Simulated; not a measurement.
All-electron atom: the strontium ion Sr+ in [Kr] 5s1.

All-electron calculation, Dirac Kohn-Sham, PBE, spin-unpolarised, spherical densities, point nucleus. Program: a radial shooting solver on a logarithmic mesh with Libxc functionals.

Energy parts (eV):
part                       energy
total                  -86520.815
kinetic                 89125.365
electron-nucleus      -208555.904
Hartree                 35765.000
exchange-correlation    -2855.277

Orbitals (lengths in bohr, moments of r in powers of bohr):
orbital,occ.,eigenvalue (eV),<r^4>
1s1/2,2,-15937.41,0.00001103
2s1/2,2,-2163.223,0.002120
2p1/2,2,-1969.178,0.001435
2p3/2,4,-1900.769,0.001574
3s1/2,2,-340.0198,0.1212
3p1/2,2,-269.5593,0.1325
3p3/2,4,-259.0717,0.1438
3d3/2,4,-135.4430,0.1842
3d5/2,6,-133.6128,0.1895
4s1/2,2,-47.2143,6.743
4p1/2,2,-29.8990,12.17
4p3/2,4,-28.7318,13.27
5s1/2,1,-8.3472,443.0
4d3/2,0,-6.8298,184.0
4d5/2,0,-6.7638,189.9
5p1/2,0,-5.4954,1053
5p3/2,0,-5.3880,1116

The highest occupied level is 5s1/2 at -8.347 eV. Summed over all electrons, <r^2> = 43.71 bohr^2, which gives a Langevin (diamagnetic) susceptibility term of -34.6 x 10^-6 cm^3/mol. For comparison, the ionisation energy in NIST's Atomic Spectra Database is 11.030 eV (measured). In exact Kohn-Sham theory the highest level is minus the ionisation energy, but local and semilocal functionals leave it too shallow, through self-interaction and a potential that decays too fast; potentials with the right tail come closer. The density falls to 0.001 e/bohr^3 at r = 4.47 bohr.

Beside tabulated values, note that spin-unpolarised runs miss the spin-polarisation part of the exchange energy of open shells.

The run behind this took 0.26 s on one thread (processor not recorded).
